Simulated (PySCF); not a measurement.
What settings do to a single point of [Dy(NH2)2]+

The sound run of [Dy(NH2)2]+ (singlet in the valence; each metal's 4f electrons, 9 of them, lie in its core potential, out of spins and levels) uses PySCF 2.14.0, RKS B3LYP, Dy lcecp-1-SVP with ECP55, N def2-SVP, H def2-SVP; non-relativistic Hamiltonian with scalar-relativistic core potentials where named; density fitting; no spin-orbit coupling, grid (50, 194), threshold 1e-8 Eh and 55 cycles, at the relaxed geometry:

```xyz
7

Dy   -0.1578    1.1402    0.0136
N     0.1482   -0.1181    1.6462
H     0.1807    0.0964    2.6475
H     0.2980   -1.1289    1.5680
N    -0.0750   -0.1167   -1.6468
H     0.0709   -1.1291   -1.5837
H    -0.1643    0.0961   -2.6448
```

There Dy1 has a Mulliken charge of 1.16 e and the dipole about the centre of mass is 2.80 D. Each run below changes one thing and starts from free metal ions and neutral atoms unless it says otherwise; with 55 cycles, smearing, a level shift and second-order steps follow where DIIS fails, and their cycles count. Energy shifts count from the sound run. On f atoms grids over 110 angular points are at least (60, 302).

```csv
change,outcome,cycles,energy shift (eV),largest force component (eV/Å),charge on Dy1 (e),dipole about the centre of mass (D)
"grid (10, 14)",converged,9,-3.24,2.93,1.30,3.02
all coordinates × 1.05,converged,10,0.41,2.28,1.22,3.16
threshold 1e-05,converged,7,0.0001,0.02,1.16,2.80
start from a density of up to 30 smeared cycles (not counted),converged,6,0.0000,0.01,1.16,2.80
```

(1) How does the run with this change end: spin (2S) set to 12, limit 56 cycles?

Unsound on purpose, so not properties of the compound: grid (10, 14); spin (2S) set to 12, limit 56 cycles.

Forces carry noise of the integration grid, about 0.01 to 0.03 eV/Å.

An lcecp potential fixes the number of 4f electrons, so in runs with it no electron can move into or out of that shell.

Results:

(1) outcome converged, cycles 17, energy shift (eV) 57.47, largest force component (eV/Å) 17.32, charge on Dy1 (e) -0.26, dipole about the centre of mass (D) 1.09.

Cost: 7 timed runs behind this (inputs of 7 atoms) needed 1.4 to 79 s of wall time each (median 2.3 s), on 2 threads of Arm Neoverse V2. The hosts were shared, so the times are rough.
